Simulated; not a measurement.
Input:

Input:
```yaml
crystal:
  periodic: [false, false, false]
  atoms:
    - {symbol: C, position_ang: [-0.99068060, 0.19143410, -0.16200049]}
    - {symbol: S, position_ang: [0.56573450, -0.10931967, 0.09251142]}
    - {symbol: H, position_ang: [-1.32804142, 1.00501434, -0.80207335]}
    - {symbol: H, position_ang: [-1.77962703, -0.40450423, 0.29389360]}
basis:
  gaussian:
    orbitals: def2-TZVPD
hamiltonian:
  xc: {name: SVWN5}
total_charge: 1
magnetization: {spin_polarized: true, initial_magnetization: 1}
```

### Question
Predict the final energy.

### Answer
-435.40020 Eh (SVWN5/def2-TZVPD). The basis has 101 functions.
